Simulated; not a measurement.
Redistribution: C3H7Br + CH2Br2 → C3H8 + CHBr3

Gas-phase species: C3H7Br (2-bromopropane) `CC(C)Br`, singlet; CH2Br2 (dibromomethane) `BrCBr`, singlet; C3H8 (propane) `CCC`, singlet; CHBr3 (bromoform) `BrC(Br)Br`, singlet. The partners trade Br for H; both sit on C, so the bond types are kept.

Shapes, held fixed at every level: PBE0-D4/def2-TZVP. Programs: an electronic-structure code. The zero-point and thermal change to 298 K, harmonic and unscaled (PBE0-D4/def2-TZVP), is -1.3 kJ/mol.

**Question.** Estimate ΔH(298 K) of this reaction.

**Answer.** The highest level, CCSD(T)/def2-TZVPP, gives ΔH(298 K) = +43.1 kJ/mol; the levels span +36.7 to +56.4. The column of differences is taken from that level and isn't an error. No measured value is set beside it here. Relativity is left out for Br. Outer-core shells of Br are correlated, in sets that cover them unevenly. Core time is wall time times threads, on shared x86 and Arm servers, and rough.

```csv
level,kind,ΔH(298 K) (kJ/mol),less CCSD(T)/def2-TZVPP,core time (sum over the molecules)
HF/def2-TZVPP,Hartree–Fock,+56.4,+13.3,–
SPW92/def2-TZVPP,LDA,+36.7,-6.4,15 s
r2SCAN-D4/def2-TZVPP,meta-GGA,+41.9,-1.2,65 s
B3LYP-D4/def2-TZVPP,global hybrid,+40.0,-3.1,57 s
BHLYP-D4/def2-TZVPP,global hybrid,+44.8,+1.7,40 s
PBE0-D4/def2-TZVPP,global hybrid,+40.9,-2.2,37 s
wB97M-V/def2-TZVPP,range-separated hybrid,+42.2,-0.9,2.5 min
CCSD(T)/def2-TZVPP,coupled cluster or CI,+43.1,0.0,–
```

Time and hardware: 32 timed runs behind this (inputs of 5 to 11 atoms) took 0.65 s to 3.1 min of wall time each (median 4.7 s), on 2 to 4 threads of Arm Neoverse V1 (where recorded). Among them: PBE0-D4/def2-TZVPP single point (4 runs), 1.6 to 3.6 s each; PBE0-D4/def2-TZVP vibrational analysis (4 runs), 26 s to 2.5 min each. Each time covers all that its run computed. Some hosts were shared, and the program was a development build.
